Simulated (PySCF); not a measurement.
Order these species by their calculated properties.

All species are isolated and taken at one optimised geometry, non-relativistic unless stated. Electronic properties by PySCF.

Dipoles, sizes and rotational constants follow the conformer. The torsions of the flexible species, by atom-mapped SMILES:
- `[CH3:1][CH2:2][c:3]1[p:4][cH:5][p:6][c:7]([C:8]#[N:9])[p:10]1`: C1–C2–C3–P4 87°
- `[CH3:1][S:2][c:3]1[cH:4][p:5][cH:6][c:7]([CH3:8])[p:9]1`: C1–S2–C3–C4 179°
- `[CH3:1][O:2][c:3]1[cH:4][s:5][c:6]([C:7](=[O:8])[F:9])[cH:10]1`: C1–O2–C3–C4 0°, S5–C6–C7–O8 1°
- `[CH:1]#[C:2][SiH2:3][O:4][SiH2:5][CH:6]=[CH2:7]`: C2–Si3–O4–Si5 36°, Si3–O4–Si5–C6 93°, O4–Si5–C6–C7 -7°
- `[CH3:1][C:2]([CH3:3])([CH2:4][NH2:5])[SiH2:6][O:7][SiH3:8]`: C1–C2–C4–N5 174°, C1–C2–Si6–O7 55°, C2–Si6–O7–Si8 30°, H–N5–C4–C2 56°, H–N5–C4–C2 -64°
- `[CH3:1][CH2:2][O:3][SiH2:4][CH2:5][N:6]([CH3:7])[SiH3:8]`: C1–C2–O3–Si4 78°, C2–O3–Si4–C5 180°, O3–Si4–C5–N6 61°, Si4–C5–N6–C7 71°
- `[CH2:1]=[C:2]([CH3:3])[P@@:4](=[O:5])([OH:6])[C:7]([F:8])=[C:9]([F:10])[F:11]`: C1–C2–P4–O5 3°, C2–P4–C7–F8 21°, H–O6–P4–C2 -142°
- `[N:1]#[C:2]/[C:3]([F:4])=[C:5](\[C:6]#[N:7])[CH2:8][Cl:9]`: C3–C5–C8–Cl9 107°
- `[CH3:1][c:2]1[p:3][cH:4][s:5][c:6]1[N:7]([CH3:8])[CH3:9]`: S5–C6–N7–C8 -108°

The conformers of `C=C1[C@@H](C#N)[C@@H](C)C[S@]1=O` and `C[C+]1C[C@@H](CF)[C@H](F)C1` aren't listed.

**Question.** Rank by dipole moment, lowest first (PBE0/pcSseg-1 at GFN2-xTB geometries).
A. `CCO[SiH2]CN(C)[SiH3]`
B. `CCC1=PC=PC(C#N)=P1`
C. `[SiH2](C=C)O[SiH2]C#C`
D. `c1c(scc1OC)C(=O)F`
E. `CSc1cpcc(C)p1`
F. `CC(C)(CN)[SiH2]O[SiH3]`

**Answer.** C (0.69 D), F (1.32 D), A (1.61 D), E (1.87 D), B (5.22 D), D (5.63 D).

**Question.** Give the two extremes of that set in atomic units.

**Answer.** `C#C[SiH2]O[SiH2]C=C`: 0.27 au; `COc1csc(C(=O)F)c1`: 2.21 au.

**Question.** Rank by smallest rotational constant, highest first (GFN2-xTB).
A. `CSc1cpcc(C)p1`
B. `O=[P@](C(F)=C(F)F)(C(C)=C)O`
C. `CCc1pcpc(p1)C#N`
D. `CCO[SiH2]CN(C)[SiH3]`
E. `C#C[SiH2]O[SiH2]C=C`

**Answer.** E (0.799 GHz), D (0.718 GHz), B (0.598 GHz), A (0.526 GHz), C (0.470 GHz).

**Question.** By how much do the two ends of that ranking differ?

**Answer.** By 0.329 GHz, between `C#C[SiH2]O[SiH2]C=C` and `CCc1pcpc(C#N)p1`.

**Question.** Rank by HOMO energy, lowest first (PBE0/pcSseg-1 at GFN2-xTB geometries).
A. `CC(C)(CN)[SiH2]O[SiH3]`
B. `C=C1[C@@H](C#N)[C@@H](C)C[S@]1=O`
C. `CCc1pcpc(C#N)p1`
D. `C#C[SiH2]O[SiH2]C=C`

**Answer.** D (-7.96 eV), C (-7.80 eV), B (-6.98 eV), A (-6.80 eV).

**Question.** Rank by HOMO–LUMO gap, highest first (PBE0/pcSseg-1 at GFN2-xTB geometries).
A. `N#C/C(F)=C(\C#N)CCl`
B. `CSC1=CP=CC(C)=P1`
C. `C[C+]1C[C@@H](CF)[C@H](F)C1`
D. `C=C1[C@@H](C#N)[C@@H](C)C[S@]1=O`
E. `C#C[SiH2]O[SiH2]C=C`
F. `C(C)(=C)[P@@](O)(C(F)=C(F)F)=O`
G. `CCc1pcpc(C#N)p1`
H. `CC1=C(N(C)C)SC=P1`

**Answer.** E (7.53 eV), F (6.79 eV), D (5.86 eV), A (5.58 eV), C (5.19 eV), H (4.99 eV), G (4.44 eV), B (4.10 eV).

Cost: 11 timed runs behind this (PBE0/pcSseg-1 NMR shielding; inputs of 11 to 23 atoms) needed 18 s to 2.4 min of wall time each (median 56 s), on one thread of various Arm Neoverse and Intel Xeon processors (where recorded). Some hosts were shared, so the times are rough.
